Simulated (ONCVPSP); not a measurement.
## Pseudopotential generation for curium: ONCV, PBE, scalar-relativistic.

Cm (Z = 96), optimised norm-conserving Vanderbilt (ONCV), made with ONCVPSP 4.0.1 (PBE, scalar-relativistic). Core [Xe] 4f14 5d10, reference 5f7 6s2 6p6 6d1 7s2. Waves: 6s+7s: rc 2.30 bohr, ncon 4, nbas 7, qcut 6.2 1/bohr, 2 projectors; 6p: rc 2.55 bohr, ncon 4, nbas 7, qcut 6.7 1/bohr, 1 projector; 6d: rc 2.65 bohr, ncon 5, nbas 8, qcut 4.2 1/bohr, 1 projector; 5f: rc 1.50 bohr, ncon 4, nbas 8, qcut 12.7 1/bohr, 3 projectors, debl 0.7 Ha. Local part: polynomial inside 1.35 bohr (lpopt 4, dvloc0 -1 Ha). Core correction: Teter function, fcfact 2.25, rcfact 1.35.

- Cutoffs needed: 57 Ha and 64 Ha (the cutoffs (Ha) at which the residual kinetic energy of the hardest occupied pseudo-wave falls to 1 and 0.1 mHa per electron)
- Ghost test: no bound ghost flagged; GHOST(+) flagged for s at 42.6 eV
- Configuration tests: 1 of 4 tests not solved or not reliable
- rms error of d²Exc/dni dnj: 4.15 mHa without and 2.13 mHa with the model core

The ONCVPSP run behind this took 5.8 s (wall time) on one thread (processor not recorded).
